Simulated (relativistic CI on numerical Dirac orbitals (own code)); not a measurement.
**Sg IX: sensitivity of the levels to the model**

Base calculation: Dirac-Coulomb-Breit CI, orbitals from a KLI potential per configuration, a model potential for QED, unscaled Slater integrals.

CI space (outside the closed core [Xe] 4f14): 5d10 5f12 6s2 6p6, 5d10 5f13 6s2 6p5, 5d10 5f12 6s2 6p5 6d, 5d10 5f11 6s2 6p6 6d, 5d10 5f13 6s 6p6, 5d10 5f11 6s2 6p6 7s, 5d10 5f11 6s2 6p6 5g, 5d10 5f12 6s2 6p5 7s, 5d10 5f12 6s 6p6 6d, 5d10 5f12 6s2 6p5 6g, 5d10 5f12 6s 6p6 6f, 5d10 5f11 6s2 6p6 7d, 5d10 5f11 6s2 6p6 8s, 5d9 5f13 6s2 6p6, 5d10 5f12 6s2 6p5 8s, 5d10 5f13 6p6 6d, 5d10 5f13 6p6 7s, 5d10 5f14 6p6, 5d10 5f14 6p5 6d. Double excitations out of closed p, d and f shells are left out; levels of such configurations are missing from the list, as are those of other unlisted configurations, and high levels can miss mixing partners.

Variants: (1) P86 correlation estimate; (2) QED terms removed; (3) only the first 3 configurations. Shifts of the energy above 5d10 5f13 6s2 6p5 3F_4, in cm⁻¹, for the lowest level and the first level of each name with at least 55 % of one term (blank where a level changes its place among those of its configuration and J or its character, or is not in the variant):

```csv
Level,Base,Δ(1),Δ(2),Δ(3)
5d10 5f13 6s2 6p5 3F_4,0,0,0,0
5d10 5f13 6s2 6p5 3G_5,5741,-275,+121,+4
5d10 5f12 6s2 6p6 3H_6,9414,+1560,-592,-267
5d10 5f12 6s2 6p6 3H_5,37378,+1560,-692,-267
5d10 5f13 6s2 6p5 3D_1,45247,-275,+20,+97
5d10 5f12 6s2 6p6 3F_3,45734,+1450,-642,-121
5d10 5f12 6s2 6p6 3P_0,58355,+1562,-609,+374
5d10 5f12 6s2 6p6 1I_6,66687,+1561,-687,+49
5d10 5f12 6s2 6p6 3H_4,70738,,-771,-259
5d10 5f12 6s2 6p6 3P_1,71283,+1562,-690,+234
5d10 5f12 6s2 6p6 1S_0,129212,+1562,-768,+696
5d10 5f13 6s2 6p5 3D_3,250919,-270,+236,+371
5d10 5f13 6s2 6p5 3G_3,274038,-272,+135,+255
5d10 5f12 6s2 6p5 6d 5G°_6,303489,+4577,-203,+491
5d10 5f12 6s2 6p5 6d 5L°_10,333926,+4567,-244,+180
5d10 5f12 6s2 6p5 6d 5K°_9,335812,+4746,-332,+3279
```

At this charge configurations can still be misplaced by up to about 7 % of their energy. Levels and lines within the n = 5 or 6 shells can be off by up to 10 % or somewhat more, and those that change n by about 2 %, since core polarisation is missing. Levels that differ in their count of f electrons can be misplaced by several ten thousand cm⁻¹, since the correlation energy of f electrons is missing or only estimated; rates across such gaps can be off by orders of magnitude. The computed lowest level isn't the tabulated ground level, which NIST ASD gives as 5f12 3H6.

Ionisation energy from the two ground configurations alone: base 148.677 eV; P86 correlation estimate 150.506 eV; QED terms removed 148.613 eV. The NIST ASD value (theoretical) is 152 eV. The gap of more than 2 % comes from missing correlation, or from a tabulated value that is itself an estimate.

LS names give the leading component of a level, which can be under half, so a name can repeat, a term be missing and a line seem to break the LS rules.

Timing: 4 timed runs behind this took 1.2 to 6.8 s of wall time each, on one thread of Intel Xeon Platinum 8375C (Ice Lake). The hosts were shared, so the times are rough.
